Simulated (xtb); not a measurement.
xtb input (GFN1-xTB):

```bash
xtb mol.xyz --gfn 1 --sp --chrg 1 --uhf 0
```
mol.xyz:
```
3

Ag    -0.00000000    -0.00000000    -0.63988361
C      0.00000000     0.00000000     1.51185450
O      0.00000000     0.00000000     2.62542533
```

Output:

```
           -------------------------------------------------
          |                Calculation Setup                |
           -------------------------------------------------

           -------------------------------------------------
          |                 G F N 1 - x T B                 |
           -------------------------------------------------

        Reference                      10.1021/acs.jctc.7b00118
      * Hamiltonian:
        H0-scaling (s, p, d)           1.850000    2.250000    2.000000
        zeta-weighting                 0.000000
      * Dispersion:
        s8                             2.400000
        a1                             0.630000
        a2                             5.000000
        s9                             0.000000
      * Repulsion:
        kExp                           1.500000
        rExp                           1.000000
      * Coulomb:
        alpha                          2.000000
        third order                    atomic
        anisotropic                    false
      * Halogen bond correction:
        rad-scale                      1.300000
        damping                        0.440000

          ...................................................
          :                      SETUP                      :
          :.................................................:
          :  # basis functions                  18          :
          :  # atomic orbitals                  17          :
          :  # shells                            7          :
          :  # electrons                        20          :
          :  # halogen bonds                     0          :
          :  max. iterations                   250          :
          :  Hamiltonian                  GFN1-xTB          :
          :  restarted?                      false          :
          :  GBSA solvation                  false          :
          :  PC potential                    false          :
          :  electronic temp.          300.0000000     K    :
          :  accuracy                    1.0000000          :
          :  -> integral cutoff          0.2500000E+02      :
          :  -> integral neglect         0.1000000E-07      :
          :  -> SCF convergence          0.1000000E-05 Eh   :
          :  -> wf. convergence          0.2000000E-04 e    :
          :  Broyden damping             0.4000000          :
          :  net charge                          1          :
          :  unpaired electrons                  0          :
          ...................................................

 iter      E             dE          RMSdq      gap      omega  full diag
   1    -10.1262912 -0.101263E+02  0.139E+01    2.99       0.0  T
   2    -10.1498027 -0.235115E-01  0.844E+00    3.02       1.0  T
   3    -10.1375109  0.122918E-01  0.322E+00    2.88       1.0  T
   4    -10.1562595 -0.187487E-01  0.450E-02    2.93       1.3  T
   5    -10.1562612 -0.165596E-05  0.160E-02    2.92       3.6  T
   6    -10.1562612 -0.304799E-07  0.175E-03    2.92      33.0  T
   7    -10.1562612 -0.105345E-07  0.151E-04    2.92     381.4  T
   8    -10.1562612 -0.711307E-10  0.480E-06    2.92   12025.1  T

   *** convergence criteria satisfied after 8 iterations ***

         #    Occupation            Energy/Eh            Energy/eV
      -------------------------------------------------------------
         1        2.0000           -1.1215100             -30.5178
       ...           ...                  ...                  ...
         4        2.0000           -0.9153739             -24.9086
         5        2.0000           -0.8043453             -21.8873
         6        2.0000           -0.7412684             -20.1709
         7        2.0000           -0.7412684             -20.1709
         8        2.0000           -0.7399924             -20.1362
         9        2.0000           -0.7399924             -20.1362
        10        2.0000           -0.7131671             -19.4063 (HOMO)
        11                         -0.6057149             -16.4823 (LUMO)
        12                         -0.5723432             -15.5743
        13                         -0.5723432             -15.5743
        14                         -0.4692802             -12.7698
        15                         -0.4692802             -12.7698
       ...                                ...                  ...
        17                          0.8140659              22.1519
      -------------------------------------------------------------
                  HL-Gap            0.1074522 Eh            2.9239 eV
             Fermi-level           -0.6594410 Eh          -17.9443 eV

 SCC (total)                   0 d,  0 h,  0 min,  0.002 sec
 SCC setup                      ...        0 min,  0.000 sec (  5.497%)
 Dispersion                     ...        0 min,  0.000 sec (  1.741%)
 classical contributions        ...        0 min,  0.000 sec (  1.117%)
 integral evaluation            ...        0 min,  0.001 sec ( 20.938%)
 iterations                     ...        0 min,  0.001 sec ( 43.467%)
 molecular gradient             ...        0 min,  0.001 sec ( 22.364%)
 printout                       ...        0 min,  0.000 sec (  4.515%)

         :::::::::::::::::::::::::::::::::::::::::::::::::::::
         ::                     SUMMARY                     ::
         :::::::::::::::::::::::::::::::::::::::::::::::::::::
         :: total energy             -10.071925337210 Eh    ::
         :: gradient norm              0.026238683579 Eh/a0 ::
         :: HOMO-LUMO gap              2.923923238405 eV    ::
         ::.................................................::
         :: SCC energy               -10.156261215709 Eh    ::
         :: -> electrostatic           0.224105541407 Eh    ::
         :: repulsion energy           0.084949911695 Eh    ::
         :: dispersion energy         -0.000614033196 Eh    ::
         :: halogen bond corr.         0.000000000000 Eh    ::
         :: add. restraining           0.000000000000 Eh    ::
         :: total charge               1.000000000000 e     ::
         :::::::::::::::::::::::::::::::::::::::::::::::::::::

           -------------------------------------------------
          |                Property Printout                |
           -------------------------------------------------

    * Orbital Energies and Occupations

         #    Occupation            Energy/Eh            Energy/eV
      -------------------------------------------------------------
         1        2.0000           -1.1215100             -30.5178
         2        2.0000           -0.9458834             -25.7388
         3        2.0000           -0.9153739             -24.9086
         4        2.0000           -0.9153739             -24.9086
         5        2.0000           -0.8043453             -21.8873
         6        2.0000           -0.7412684             -20.1709
         7        2.0000           -0.7412684             -20.1709
         8        2.0000           -0.7399924             -20.1362
         9        2.0000           -0.7399924             -20.1362
        10        2.0000           -0.7131671             -19.4063 (HOMO)
        11                         -0.6057149             -16.4823 (LUMO)
        12                         -0.5723432             -15.5743
        13                         -0.5723432             -15.5743
        14                         -0.4692802             -12.7698
        15                         -0.4692802             -12.7698
        16                         -0.2417523              -6.5784
        17                          0.8140659              22.1519
      -------------------------------------------------------------
Note: The following floating-point exceptions are signalling: IEEE_DENORMAL
normal termination of xtb
                  HL-Gap            0.1074522 Eh            2.9239 eV
             Fermi-level           -0.6594410 Eh          -17.9443 eV

  Mulliken/CM5 charges         n(s)   n(p)   n(d)
     1Ag    0.67033  0.71406   0.233  0.229  9.868
     2C     0.43530  0.44145   1.355  2.210  0.000
     3O    -0.10563 -0.15551   1.708  4.398  0.000

Wiberg/Mayer (AO) data.
largest (>0.10) Wiberg bond orders for each atom

 ---------------------------------------------------------------------------
     #   Z sym  total        # sym  WBO       # sym  WBO       # sym  WBO
 ---------------------------------------------------------------------------
     1  47 Ag   0.749 --     2 C    0.680
     2   6 C    3.195 --     3 O    2.515     1 Ag   0.680
     3   8 O    2.583 --     2 C    2.515
 ---------------------------------------------------------------------------

Topologies differ in total number of bonds
Writing topology from bond orders to xtbtopo.mol

 dipole moment from electron density (au)
     X       Y       Z
   0.0000  -0.0000  -0.6660  total (Debye):    1.693

           -------------------------------------------------
          | TOTAL ENERGY              -10.071925337210 Eh   |
          | GRADIENT NORM               0.026238683579 Eh/α |
          | HOMO-LUMO GAP               2.923923238405 eV   |
           -------------------------------------------------

------------------------------------------------------------------------
------------------------------------------------------------------------
 total:
 SCF:
```
